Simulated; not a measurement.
`CO[SiH](F)Cl` + `N[SiH3]` → `F[SiH](Cl)N[SiH3]` + CH₃OH at 600 K and 1 bar (ligand exchange at the Si–O bond).

Isolated molecules relaxed with PBE0-D4/def2-TZVP; ΔE leaves out vibrations. CBS: MP2 limit from def2 TZ/QZ plus the TZ coupled-cluster correction, frozen cores. This one scheme is used for every species. One conformer a species, not always the lowest.

```
            species  CCSD(T)/CBS energy (Eh)  H − E (kJ/mol)  S (J/(mol·K))
     `CO[SiH](F)Cl`               -964.44325           204.8          431.8
          `N[SiH3]`               -346.80422           170.6          320.8
`F[SiH](Cl)N[SiH3]`              -1195.61660           212.0          473.1
              CH₃OH               -115.61712           163.6          277.3
```

H − E and S are ideal-gas, rigid-rotor, harmonic terms from PBE0-D4/def2-TZVP, for one conformer and one mirror image of each species. 1 Eh = 2625.50 kJ/mol, R = 8.31446 J/(mol·K).

Task: By hand: ΔE, ΔH, ΔS and ΔG.

Result: ΔE = (-1195.61660) + (-115.61712) − (-964.44325) − (-346.80422) = 0.01375 Eh = 36.1 kJ/mol. Δ(H − E) = 212.0 + 163.6 − 204.8 − 170.6 = 0.2, so ΔH = 36.3 kJ/mol. ΔS = 473.1 + 277.3 − 431.8 − 320.8 = -2.2 J/(mol·K). ΔG = 36.3 − 600 × (-2.2)/1000 = 37.6 kJ/mol.

Task: By hand: the equilibrium constant, and the temperature at which ΔG would vanish if ΔH and ΔS stayed fixed.

Result: log₁₀ K = −ΔG/(RT ln 10) = -3.3. ΔH and −TΔS have one sign here, so there is no such temperature. One of them is within its doubt of zero, so this could turn.

The number of gas molecules stays the same, so ΔS is small and ΔH decides. A doubt of 5 kJ/mol in ΔE shifts log₁₀ K by 0.4 here. Other conformers and mirror images would add mixing entropy, several J/(mol·K) or more a flexible species. Modes under 60 cm⁻¹, often nearly free rotors, make the harmonic entropy too high. These are equilibria of isolated gas molecules and say nothing of rates. Largest T1 diagnostic: 0.011 (customary marks: 0.02 for closed shells, 0.045 for open ones).

Wall-clock times of runs on species here (6 to 10 atoms): PBE0-D4/def2-TZVP relaxation (4 runs), 4 to 51 s each; PBE0-D4/def2-TZVP vibrational analysis (4 runs), 15 s to 2.6 min each. They ran on 2 to 4 threads of various Arm Neoverse and Intel Xeon processors (where recorded). Some hosts were shared with other jobs. The program was a development build.
